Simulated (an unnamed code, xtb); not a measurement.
**CH2F2Si−: where a starting geometry ends**

The starting geometry of this gas-phase doublet has its atoms placed at random.

| atom | x (Å) | y (Å) | z (Å) |
| --- | --- | --- | --- |
| C | -1.1249 | 0.0326 | -0.2365 |
| F | 0.2082 | 0.6829 | -1.1025 |
| F | 0.3827 | 0.9999 | -0.0970 |
| Si | -0.6268 | -1.0048 | 1.4300 |
| H | -1.4594 | -1.4287 | 0.1946 |
| H | 0.1016 | -0.4836 | -0.3235 |

Q: One run relaxed it with r2SCAN-D4/def2-SVPD. What is a likely outcome?

A: It loosens into CHFSi + FH, which stay close as a complex (formulas without charges). Distances that change by over a tenth: C1–Si4 (2.03 → 1.74 Å). Contacts that open: C1–H6 (1.33 → 1.61 Å), F2–F3 (1.07 → 4.01 Å), Si4–H5 (1.55 → 2.57 Å). Contacts that close: C1–H5 (1.56 → 1.10 Å), F2–H6 (1.41 → 1.03 Å), F3–Si4 (2.71 → 1.70 Å).

The energy falls by 20.69 eV over 27 steps:

```csv
step,E − E(last) (eV)
1,20.686
4,5.777
7,3.228
10,0.830
13,0.257
15,0.082
18,0.017
21,0.003
24,0.000
27,0.000
```

Final geometry (Å):

```json
{"atom": "C", "x (Å)": "-1.0613", "y (Å)": "-0.5763", "z (Å)": "0.1463"}
{"atom": "F", "x (Å)": "0.1029", "y (Å)": "0.0021", "z (Å)": "-2.1397"}
{"atom": "F", "x (Å)": "0.3807", "y (Å)": "1.3513", "z (Å)": "1.6269"}
{"atom": "Si", "x (Å)": "-0.0330", "y (Å)": "-0.2968", "z (Å)": "1.5252"}
{"atom": "H", "x (Å)": "-1.6413", "y (Å)": "-1.4812", "z (Å)": "-0.0921"}
{"atom": "H", "x (Å)": "-0.2666", "y (Å)": "-0.2008", "z (Å)": "-1.2014"}
```

From the same start GFN2-xTB ends elsewhere, in pieces: CH2FSi + F.

From so rough a start the end depends on the optimiser's path, so another program may land elsewhere. No frequencies were run, so the end isn't proven a minimum. Open shells are spin-unrestricted. Run with the unnamed code, 78 s on 2 threads of Intel(R) Xeon(R) 6975P-C (Granite Rapids), with other jobs on the host.
